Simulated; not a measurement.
Values are calculated unless marked as measured or tabulated.
All-electron atom: the strontium ion Sr+ in [Kr] 5s1 (the NIST ground configuration). Level of theory: non-relativistic Kohn-Sham, LDA (Slater exchange, Perdew-Wang correlation), spin-polarised, spherical densities, point nucleus; open shells are filled with parallel spins first (spin-orbit coupling, left out, can overturn this in heavy ions); relativity is left out, which matters for an element this heavy (a radial shooting solver on a logarithmic mesh with Libxc functionals).

Radial electron density D(r) = 4 pi r^2 rho(r):

| r (bohr) | D(r) (e/bohr) | spin D(r) |
|---|---|---|
| 0.001755 | 1.285 | 0.000159 |
| 0.00236 | 2.219 | 0.000275 |
| 0.003147 | 3.718 | 0.000459 |
| 0.004231 | 6.190 | 0.000762 |
| 0.005644 | 9.893 | 0.00121 |
| 0.007527 | 15.26 | 0.00184 |
| 0.01012 | 22.68 | 0.00268 |
| 0.0135 | 31.29 | 0.00354 |
| 0.01815 | 39.99 | 0.00412 |
| 0.0242 | 45.71 | 0.00386 |
| 0.03254 | 46.26 | 0.00227 |
| 0.0434 | 42.23 | -0.0000318 |
| 0.05789 | 39.24 | -0.000828 |
| 0.07783 | 44.03 | 0.00289 |
| 0.1038 | 53.96 | 0.00928 |
| 0.1396 | 55.70 | 0.00945 |
| 0.1861 | 43.50 | 0.000929 |
| 0.2483 | 33.74 | 0.00276 |
| 0.3338 | 38.46 | 0.0214 |
| 0.4452 | 39.89 | 0.0173 |
| 0.5986 | 25.35 | -0.000318 |
| 0.7983 | 11.36 | 0.0375 |
| 1.065 | 7.670 | 0.0696 |
| 1.432 | 6.581 | 0.00851 |
| 1.909 | 3.551 | 0.0231 |
| 2.567 | 1.175 | 0.223 |
| 3.424 | 0.4740 | 0.347 |
| 4.603 | 0.2343 | 0.228 |
| 6.14 | 0.06353 | 0.0634 |
| 8.189 | 0.006348 | 0.00635 |
| 11.01 | 0.0001629 | 0.000163 |

D(r) has 3 maxima, at r = 0.0289, 0.125, 0.398 bohr, and minima at 0.0579, 0.256 bohr, inside which lie 2.07, 11.09 electrons.

Cost: the run behind this needed 0.27 s of wall time on one thread (processor not recorded).
